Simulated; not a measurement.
`COB(F)F` + `N=C=O` → `O=C=NB(F)F` + CH₃OH at 500 K and 1 bar (ligand exchange at a B–O bond).

Gas-phase electronic energies from the program, PBE0-D4/def2-TZVP geometries. CCSD(T)/CBS is the MP2 limit (def2-TZVPP, def2-QZVPP) plus CCSD(T) − MP2 in def2-TZVPP, frozen cores. This one scheme is used for every species. Each species was taken in one conformer, which may not be the lowest.

```csv
species,CCSD(T)/CBS energy (Eh),H − E (kJ/mol),S (J/(mol·K))
`COB(F)F`,-339.57759,174.5,363.5
`N=C=O`,-168.51995,77.7,264.2
`O=C=NB(F)F`,-392.46591,97.3,366.1
CH₃OH,-115.61712,157.0,265.4
```

H − E and S are ideal-gas, rigid-rotor, harmonic terms from PBE0-D4/def2-TZVP, for one conformer and one mirror image of each species. 1 Eh = 2625.50 kJ/mol, R = 8.31446 J/(mol·K).

Task: By hand: ΔE, ΔH, ΔS and ΔG.

Result: ΔE = (-392.46591) + (-115.61712) − (-339.57759) − (-168.51995) = 0.01451 Eh = 38.1 kJ/mol. Δ(H − E) = 97.3 + 157.0 − 174.5 − 77.7 = 2.1, so ΔH = 40.2 kJ/mol. ΔS = 366.1 + 265.4 − 363.5 − 264.2 = 3.8 J/(mol·K). ΔG = 40.2 − 500 × (3.8)/1000 = 38.3 kJ/mol.

Task: By hand: the equilibrium constant, and the temperature at which ΔG would vanish if ΔH and ΔS stayed fixed.

Result: log₁₀ K = −ΔG/(RT ln 10) = -4.0. ΔG = 0 at ΔH/ΔS = 10579 K, far beyond where these terms or the molecules hold.

The number of gas molecules stays the same, so ΔS is small and ΔH decides. A doubt of 5 kJ/mol in ΔE shifts log₁₀ K by 0.5 here. Other conformers and mirror images would add mixing entropy, several J/(mol·K) or more a flexible species. Modes under 60 cm⁻¹, often nearly free rotors, make the harmonic entropy too high. These are equilibria of isolated gas molecules and say nothing of rates. Largest T1 diagnostic: 0.018 (customary marks: 0.02 for closed shells, 0.045 for open ones).

Wall-clock times of runs on species here (4 to 8 atoms): PBE0-D4/def2-TZVPP single point (4 runs), 1.1 to 2.8 s each; MP2/def2-QZVPP single point (2 runs), 15 to 25 s each; PBE0-D4/def2-TZVP relaxation (4 runs), 6 to 45 s each; CCSD(T)/def2-QZVPP single point (2 runs), 28 to 87 s each; CCSD(T)/def2-TZVPP single point (4 runs), 3.2 s to 1.9 min each; PBE0-D4/def2-TZVP vibrational analysis (4 runs), 16 s to 1.9 min each. They ran on 2 threads (processor not recorded). The program was a development build.
